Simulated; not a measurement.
Results of a calculation; reference values are marked as such.
Species: Hs II. Configuration: [Rn] 5f14 6d5 7s2. Level of theory: scalar-relativistic Kohn-Sham, PBE, spin-polarised, spherical densities, finite nucleus; open shells are filled with parallel spins first (spin-orbit coupling, left out, can overturn this in heavy ions); Fermi nuclear charge, rms radius 5.97 fm (estimated from 0.836 A^(1/3) + 0.57 fm) (a radial shooting solver on a logarithmic mesh with Libxc functionals).

Normalised radial functions P(r) = r R(r), r in bohr:

```
   r/bohr * 7s up (the largest magnitude, 0.732, reaches the edge; | marks zero)
0.0007404                             |*
 0.001187                             | *
 0.001888                             | *
 0.003027                             | *
 0.004814                             | *
 0.007717                             |*
  0.01227                             *
  0.01968                          *  |
   0.0313                          *  |
  0.05017                             |*
   0.0798                             |    *
   0.1279                            *|
   0.2035                       *     |
   0.3262                             |     *
   0.5188                             |  *
   0.8317               *             |
    1.323                             |     *
    2.121                             |                          *
    3.373                             |                 *
    5.407                             |   *
      8.6                             *
```

7s up: eigenvalue -16.552 eV, 6 radial nodes at r = 0.0111, 0.0479, 0.124, 0.269, 0.551, 1.21 bohr, <r> = 2.56 bohr, 90 % of the charge inside 3.69 bohr.

Timing: the calculation behind this needed 0.38 s on one thread (processor not recorded).
